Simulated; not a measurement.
Values are calculated unless marked as measured or tabulated.
Ce IV, 55 electrons, occupied as [Xe] 4f1. Level of theory: Dirac Kohn-Sham, LDA (Slater exchange, Perdew-Wang correlation), spin-unpolarised, spherical densities, finite nucleus; open shells fill j = l - 1/2 first; Fermi nuclear charge, rms radius 4.8771 fm (a radial shooting solver on a logarithmic mesh with Libxc functionals).

Unscreened Slater integrals over Kohn-Sham orbitals (eV). Large and small components are both included. Empty in this configuration: 4f7/2.

\begin{tabular}{lr}
integral & value \\ \hline
F0(4f5/2,4f5/2) & 23.990 \\
F2(4f5/2,4f5/2) & 11.199 \\
F4(4f5/2,4f5/2) & 6.9832 \\
F0(4f5/2,5p3/2) & 16.522 \\
F2(4f5/2,5p3/2) & 6.1797 \\
G2(4f5/2,5p3/2) & 3.5312 \\
G4(4f5/2,5p3/2) & 2.6909 \\
F0(4f5/2,5p1/2) & 17.085 \\
G2(4f5/2,5p1/2) & 3.9165 \\
F0(4f5/2,5s1/2) & 18.432 \\
G3(4f5/2,5s1/2) & 4.0329 \\
F0(4f5/2,4f7/2) & 23.888 \\
F2(4f5/2,4f7/2) & 11.148 \\
F4(4f5/2,4f7/2) & 6.9512 \\
G2(4f5/2,4f7/2) & 11.133 \\
G4(4f5/2,4f7/2) & 6.9419 \\
G6(4f5/2,4f7/2) & 4.9816 \\
F0(5p3/2,5p3/2) & 14.082 \\
F2(5p3/2,5p3/2) & 7.6236 \\
F0(5p3/2,5p1/2) & 14.377 \\
G2(5p3/2,5p1/2) & 7.7299 \\
F0(5p3/2,5s1/2) & 15.037 \\
G1(5p3/2,5s1/2) & 10.001 \\
F0(5p3/2,4f7/2) & 16.490 \\
F2(5p3/2,4f7/2) & 6.2038 \\
G2(5p3/2,4f7/2) & 3.5759 \\
G4(5p3/2,4f7/2) & 2.7198 \\
F0(5p1/2,5p1/2) & 14.699 \\
F0(5p1/2,5s1/2) & 15.422 \\
G1(5p1/2,5s1/2) & 10.568 \\
F0(5p1/2,4f7/2) & 17.051 \\
G4(5p1/2,4f7/2) & 2.9854 \\
F0(5s1/2,5s1/2) & 16.294 \\
F0(5s1/2,4f7/2) & 18.389 \\
G3(5s1/2,4f7/2) & 4.0672 \\
F0(4f7/2,4f7/2) & 23.787 \\
F2(4f7/2,4f7/2) & 11.099 \\
F4(4f7/2,4f7/2) & 6.9200 \\
F6(4f7/2,4f7/2) & 4.9656 \\
\end{tabular}

Run time: the run behind this took 0.13 s (wall time) on one thread of AMD EPYC 7R43. The host was shared with other jobs.
